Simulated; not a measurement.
Input (CCSD(T)/STO-3G):

Input:
```yaml
crystal:
  periodic: [false, false, false]
  atoms:
    - {symbol: Al, position_ang: [0.94667955, -0.76101711, -0.72915767]}
    - {symbol: O, position_ang: [2.13011332, 0.02149226, -1.54771007]}
    - {symbol: Br, position_ang: [-0.83850687, 0.27775098, 0.62459230]}
basis:
  gaussian:
    orbitals: STO-3G
total_charge: -1
magnetization: {spin_polarized: true, initial_magnetization: 1}
correlation: {method: ccsd_t, electrons: outside_noble_gas}
```

Output:

```
Functional definition: HF
integrals: 0.01 GiB planned
342 factors; integrals over basis functions are off by at most 2.2e-5 eV
mean field: 0.10 GiB planned
mean field evaluation 1: about -77748.5868 eV, gradient 2.0e1 eV
mean field evaluation 2: about -77748.6110 eV, gradient 2.0e1 eV
mean field evaluation 4: about -77752.3198 eV, gradient 2.4e0 eV
mean field evaluation 8: about -77752.6159 eV, gradient 5.7e-1 eV
mean field evaluation 16: about -77752.7555 eV, gradient 5.1e-4 eV
mean field evaluation 32: about -77752.7174 eV, gradient 6.3e-1 eV
mean field evaluation 64: about -77752.0223 eV, gradient 1.3e-1 eV
mean field evaluation 96: about -77751.8802 eV, gradient 4.8e0 eV
mean field evaluation 128: about -77751.9703 eV, gradient 9.7e-1 eV
mean field evaluation 160: about -77752.0309 eV, gradient 3.5e-2 eV
mean field evaluation 192: about -77752.0451 eV, gradient 2.5e-1 eV
mean field evaluation 224: about -77752.0320 eV, gradient 7.2e-2 eV
mean field evaluation 256: about -77751.5891 eV, gradient 9.3e-1 eV
mean field evaluation 288: about -77752.7551 eV, gradient 1.4e-1 eV
mean field evaluation 320: about -77752.0240 eV, gradient 3.5e-1 eV
mean field evaluation 352: about -77752.0325 eV, gradient 1.4e-1 eV
mean field evaluation 384: about -77752.0303 eV, gradient 2.4e-2 eV
mean field evaluation 416: about -77748.3852 eV, gradient 7.9e-1 eV
mean field evaluation 448: about -77748.6110 eV, gradient 1.8e-3 eV
mean field evaluation 480: about -77747.6163 eV, gradient 8.1e-1 eV
mean field evaluation 512: about -77739.5646 eV, gradient 1.2e1 eV
mean field evaluation 544: about -77752.7029 eV, gradient 6.0e-1 eV
mean field evaluation 576: about -77748.4525 eV, gradient 3.8e-2 eV
mean field -77752.75403989 eV, -2857.3610082565 hartree, gradient 1.9e-6 eV, S^2 0.780337; 13 other end points of the search recorded, 0 dependent functions left out
determinant -77752.75403989 eV, -2857.3610082565 hartree, with singles and doubles -77754.96385878 eV, -2857.4422176028 hartree
determinant -77752.01270074 eV, -2857.3337645451 hartree, with singles and doubles -77753.28672751 eV, -2857.3805841652 hartree
determinant -77751.57520782 eV, -2857.3176869770 hartree, with singles and doubles -77753.06514390 eV, -2857.3724411180 hartree
determinant -77750.10415620 eV, -2857.2636268270 hartree, with singles and doubles -77750.98364573 eV, -2857.2959474710 hartree
20 core orbitals not correlated
reference -77752.75403989 eV, -2857.3610082565 hartree; 9, 8 occupied and 3, 4 virtual orbitals, 342 factors
second order -1.24228790 eV of doubles, -0.00000000 eV of singles
coupled cluster: 0.04 GiB planned
cycle   1  -2.21310275 eV  change   -3.3e-3 eV  update   1.5e-2
cycle   2  -2.23135460 eV  change   -1.8e-2 eV  update   1.3e-2
cycle   3  -2.24791011 eV  change   -1.7e-2 eV  update   7.6e-3
cycle   4  -2.26319253 eV  change   -1.5e-2 eV  update   4.1e-3
cycle   5  -2.27425465 eV  change   -1.1e-2 eV  update   2.2e-3
cycle   6  -2.27893932 eV  change   -4.7e-3 eV  update   9.3e-4
cycle   7  -2.27970164 eV  change   -7.6e-4 eV  update   3.1e-4
cycle   8  -2.27985111 eV  change   -1.5e-4 eV  update   1.4e-4
cycle   9  -2.27997964 eV  change   -1.3e-4 eV  update   6.5e-5
cycle  10  -2.28013379 eV  change   -1.5e-4 eV  update   3.7e-5
cycle  11  -2.28019172 eV  change   -5.8e-5 eV  update   1.8e-5
cycle  12  -2.28021850 eV  change   -2.7e-5 eV  update   8.2e-6
cycle  13  -2.28022060 eV  change   -2.1e-6 eV  update   3.8e-6
coupled cluster: 0.04 GiB planned
perturbative correction -0.16351364 eV, -0.0060090156 hartree
WARN: the results are in doubt because among natural orbitals full CI differs from the method by -0.105 eV
Total energy: -77755.19777414 eV, -2857.4508138337 hartree
In doubt: among natural orbitals full CI differs from the method by -0.105 eV
```

The program attaches cautions to this result: large difference.
